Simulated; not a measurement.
The same atomization along the group C, Si, Ge, Sn.

Calculated with an electronic-structure code (gas phase, PBE0-D4/def2-TZVP geometries, no zero-point term in ΔE). CCSD(T)/CBS is the MP2 limit (def2-TZVPP, def2-QZVPP) plus CCSD(T) − MP2 in def2-TZVPP, frozen cores. This one scheme is used for every species, atoms too. Functionals use def2-TZVPP. Open shells (•) are unrestricted, without spin–orbit coupling. Spin–orbit coupling would lower the free atoms: a little for C, Si; clearly for Ge; strongly for I, Sn. Elements past krypton have def2 core potentials. For Ge, I, Sn outer-core shells are correlated without core-valence functions, so the limit isn't a true one: a few kJ/mol of doubt a bond, and 10 to 20 or more in all where bonds break to atoms. Scalar relativity is left out up to krypton.

| reaction | PBE0-D4 (kJ/mol) | B2PLYP (kJ/mol) | CCSD(T)/CBS(def2) (kJ/mol) |
| --- | --- | --- | --- |
| `IC(I)(I)I` → C• + 4 I• | 948 | 880 | 973 |
| `I[Si](I)(I)I` → Si• + 4 I• | 1137 | 1060 | 1157 |
| `[I][Ge]([I])([I])[I]` → Ge• + 4 I• | 1025 | 958 | 1043 |
| `[I][Sn]([I])([I])[I]` → Sn• + 4 I• | 988 | 921 | 1035 |

Largest T1 diagnostic: 0.012, for Si•.

For atomizations the MP2-based limit and the directly extrapolated one differ by several kJ/mol either way, and by 10 to 25 for some Ge, Se and Sn compounds, so smaller differences from it don't rank the levels.

Wall-clock times of runs on species here (5 atoms): MP2/def2-QZVPP single point (4 runs), 5.5 to 9.6 s each; PBE0-D4/def2-TZVP vibrational analysis (4 runs), 26 s to 1.7 min each. They ran on one NVIDIA H100 GPU, with 2 threads of AMD EPYC 7R13. The hosts and some GPUs were shared, and the program was a development build.
